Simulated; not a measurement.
`CN[SiH2]F` + PH₃ → `F[SiH2]P` + CH₃NH₂ at 500 K and 1 bar (ligand exchange at the Si–N bond).

Gas-phase electronic energies from the program, PBE0-D4/def2-TZVP geometries. CCSD(T)/CBS adds triple-zeta CCSD(T) − MP2 to the extrapolated MP2 energy (def2 sets, frozen cores). This one scheme is used for every species. One conformer a species, not always the lowest.

| species | CCSD(T)/CBS energy (Eh) | H − E (kJ/mol) | S (J/(mol·K)) |
| --- | --- | --- | --- |
| `CN[SiH2]F` | -485.32263 | 236.7 | 372.4 |
| PH₃ | -342.72256 | 81.5 | 231.4 |
| `F[SiH2]P` | -732.27050 | 132.8 | 348.5 |
| CH₃NH₂ | -95.75281 | 191.8 | 270.3 |

H − E and S are ideal-gas, rigid-rotor, harmonic terms from PBE0-D4/def2-TZVP, for one conformer and one mirror image of each species. 1 Eh = 2625.50 kJ/mol, R = 8.31446 J/(mol·K).

Problem. By hand: ΔE, ΔH, ΔS and ΔG.

Solution. ΔE = (-732.27050) + (-95.75281) − (-485.32263) − (-342.72256) = 0.02188 Eh = 57.4 kJ/mol. Δ(H − E) = 132.8 + 191.8 − 236.7 − 81.5 = 6.4, so ΔH = 63.8 kJ/mol. ΔS = 348.5 + 270.3 − 372.4 − 231.4 = 15.0 J/(mol·K). ΔG = 63.8 − 500 × (15.0)/1000 = 56.3 kJ/mol.

Problem. By hand: the equilibrium constant, and the temperature at which ΔG would vanish if ΔH and ΔS stayed fixed.

Solution. log₁₀ K = −ΔG/(RT ln 10) = -5.9. ΔG = 0 at ΔH/ΔS = 4253 K, far beyond where these terms or the molecules hold.

ΔH outweighs TΔS. A doubt of 5 kJ/mol in ΔE shifts log₁₀ K by 0.5 here. Other conformers and mirror images would add mixing entropy, several J/(mol·K) or more a flexible species. These are equilibria of isolated gas molecules and say nothing of rates. Largest T1 diagnostic: 0.013 (customary marks: 0.02 for closed shells, 0.045 for open ones).

Wall-clock times of runs on species here (4 to 10 atoms): PBE0-D4/def2-TZVP relaxation (4 runs), 2.5 to 42 s each; PBE0-D4/def2-TZVP vibrational analysis (4 runs), 8.5 s to 3.2 min each. They ran on 2 threads of AMD EPYC 7R13 or Arm Neoverse V1 (where recorded). Some hosts were shared, so the times are rough. The program was a development build.
